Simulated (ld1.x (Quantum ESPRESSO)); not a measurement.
Configuration tests for nitrogen (RRKJ)

- Element: nitrogen (N)
- Generator: ld1.x (Quantum ESPRESSO) 7.5
- Type: norm-conserving RRKJ (Kleinman–Bylander form)
- Functional: PBE
- Relativity: fully relativistic
- Frozen core: [He]
- Valence charge: 5
- Reference configuration: 2s1.75 2p3.25
- Partial waves: 2p (bound): rc 2.15 bohr; 2s (bound): rc 0.85 bohr
- Local potential: the s channel
- Core correction: Bessel-smoothed model core inside 0.55 bohr

Open shells are filled in proportion to 2j + 1 (rel_dist='average').

Energies are relative to the spin-unpolarised reference configuration 2s1.75 2p3.25; without spin polarisation the order of configurations can differ from experiment.

| valence configuration | charge | ΔE all-electron (eV) | error AE − PS (meV) |
| --- | --- | --- | --- |
| 2s2 2p3 | 0 | -2.874 | -1.2 |
| 2s2 2p2 | +1 | 10.717 | +112 |
| 2s2 2p1 | +2 | 39.571 | +768 |
| 2s2 2p3.3 | -0.3 | -4.493 | -6.0 |
| 2s1 2p0 | +4 | 164.472 | +4568 |
| 2s2 2p2.5 | +0.5 | 2.219 | +25 |
| 2s1 2p3 | +1 | 22.498 | -87 |

Levels in the configuration 2s2 2p2.5:

```csv
level,all-electron (eV),pseudo (eV)
2s j=1/2,-25.120,-25.086
2p j=1/2,-13.458,-13.362
2p j=3/2,-13.436,-13.341
```

The run behind this took 0.7 s of wall time on one thread (processor not recorded).
